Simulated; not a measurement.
**What each rung costs, and what it gives**

Saddle point of CH₈O₂Si, singlet (SiH₄O ([OH][SiH3]) + CH₄O ([CH3][OH]) → CH₆OSi ([CH3][O][SiH3]) + H₂O; bonds formed: Si1–O7, O2–H6; bonds broken: Si1–O2, H6–O7), PBE0-D4/def2-TZVP structure:

```xyz
12
angstrom
Si -1.1474 0.3335 -0.2854
O -1.2115 -0.8620 1.1818
H -0.5822 1.3403 -1.2692
H -1.5877 -0.7350 -1.2193
H -2.2124 1.1846 0.3279
H 0.0680 -0.5750 1.0738
O 0.5641 0.1484 0.3946
C 1.7297 -0.0454 -0.3839
H -1.6978 -0.5377 1.9419
H 2.6037 0.2366 0.2041
H 1.8160 -1.0865 -0.7036
H 1.6577 0.5984 -1.2627
```

Barriers are electronic and count from the start structure reached by relaxing down the imaginary mode.

Program: an electronic-structure code. Basis: as named in each row. Cores are frozen in the correlated methods. B3LYP uses VWN-RPA correlation. Extrapolation: Hartree–Fock as exp(−7.88 √X), correlation as X^−2.97.

Times are rough, for one single point on 4 threads of a shared host (Arm Neoverse V2).

The estimate by CCSD(T) at an estimated basis limit (MP2 extrapolated from triple and quadruple zeta, plus CCSD(T) − MP2 in triple zeta) is 1.207 eV.

```
      method       basis  time (s)  barrier (eV)  method less estimate
          HF      STO-3G   under 1         1.612                 0.405
      PBE-D4      STO-3G   under 1        -0.179                -1.386
       SPW92    def2-SVP   under 1         0.394                -0.813
    B3LYP-D4       6-31G   under 1         0.759                -0.448
      PBE-D4    def2-SVP   under 1         0.818                -0.389
     PBE0-D4    def2-SVP   under 1         0.954                -0.253
       SPW92  def2-TZVPP   under 1         0.573                -0.634
      PBE-D4  def2-TZVPP         1         0.979                -0.228
     BLYP-D4  def2-TZVPP         2         1.151                -0.055
    B3LYP-D4  def2-TZVPP         2         1.222                 0.015
    BHLYP-D4  def2-TZVPP         2         1.354                 0.147
     PBE0-D4  def2-TZVPP         2         1.095                -0.112
CAM-B3LYP-D4  def2-TZVPP         2         1.195                -0.012
     wB97M-V    def2-SVP         3         0.984                -0.223
     CCSD(T)    def2-SVP         3         1.211                 0.004
   r2SCAN-D4  def2-TZVPP         3         1.058                -0.149
  r2SCAN0-D4  def2-TZVPP         3         1.135                -0.071
      B2PLYP  def2-TZVPP         4         1.251                 0.044
  RPA on PBE  def2-TZVPP         4         1.240                 0.033
    PBE-QIDH  def2-TZVPP         4         1.156                -0.051
     wB97X-V  def2-TZVPP         6         1.186                -0.021
     wB97M-V  def2-TZVPP         6         1.145                -0.062
      B97M-V  def2-TZVPP         7         1.202                -0.005
         MP2  def2-QZVPP        15         1.144                -0.063
     CCSD(T)  def2-TZVPP        90         1.224                 0.017
```

All methods are single points on the PBE0-D4 structures; a negative value means that the method puts the saddle structure below the start.

No T1 diagnostic of these runs exceeds 0.012.

Labels in which every atom is bracketed show which atoms are joined, not bond orders.
